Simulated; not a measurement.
Results of a calculation; reference values are marked as such.
Species: Ba4+. Configuration: [Kr] 4d10 5s2 5p4.

Code: a radial shooting solver on a logarithmic mesh with Libxc functionals. Model: scalar-relativistic Kohn-Sham, r2SCAN, spin-polarised, spherical densities, finite nucleus; open shells are filled with parallel spins first (spin-orbit coupling, left out, can overturn this in heavy ions); meta-GGA in the generalised Kohn-Sham scheme; Fermi nuclear charge, rms radius 4.8378 fm.

Energy parts (hartree):
part                       energy
total                  -8132.6297
kinetic                 8585.4108
electron-nucleus      -19601.5868
Hartree                 3080.4148
exchange-correlation    -196.8685

Orbitals (lengths in bohr, moments of r in powers of bohr):
| orbital | occ. | eigenvalue (hartree) | <1/r> |
|---|---|---|---|
| 1s up | 1 | -1372.997 | 60.69 |
| 1s down | 1 | -1372.990 | 60.69 |
| 2s up | 1 | -218.9429 | 13.97 |
| 2s down | 1 | -218.9417 | 13.97 |
| 2p up | 3 | -196.3688 | 13.27 |
| 2p down | 3 | -196.3640 | 13.27 |
| 3s up | 1 | -47.64131 | 5.060 |
| 3s down | 1 | -47.63776 | 5.060 |
| 3p up | 3 | -40.36033 | 4.793 |
| 3p down | 3 | -40.35537 | 4.793 |
| 3d up | 5 | -29.79740 | 4.535 |
| 3d down | 5 | -29.79207 | 4.535 |
| 4s up | 1 | -10.62147 | 2.080 |
| 4s down | 1 | -10.61028 | 2.078 |
| 4p up | 3 | -8.25672 | 1.918 |
| 4p down | 3 | -8.24642 | 1.917 |
| 4d up | 5 | -4.81090 | 1.656 |
| 4d down | 5 | -4.79693 | 1.659 |
| 5s up | 1 | -2.65106 | 0.8300 |
| 5s down | 1 | -2.55534 | 0.8341 |
| 5p up | 3 | -2.03650 | 0.7331 |
| 5p down | 1 | -1.94112 | 0.7313 |

The highest occupied level is 5p down at -52.821 eV. For comparison, the ionisation energy in NIST's Atomic Spectra Database is 58 eV (theoretical). In exact Kohn-Sham theory the highest level is minus the ionisation energy, but local and semilocal functionals leave it too shallow, through self-interaction and a potential that decays too fast; potentials with the right tail come closer. The electron density at the nucleus is 3.342e+05 e/bohr^3 (large components only). Spin moment in Bohr magnetons: 2. The density falls to 0.001 e/bohr^3 at r = 3.38 bohr. The spin density at the nucleus is -0.786 e/bohr^3 (1s -0.975, 2s 0.384, 3s 0.604, 4s 1.854, 5s -2.653). Summed over all electrons, <r^2> = 33.30 bohr^2, which gives a Langevin (diamagnetic) susceptibility term of -26.4 x 10^-6 cm^3/mol.

Run time: the calculation behind this took 0.22 s (wall time) on one thread (processor not recorded).
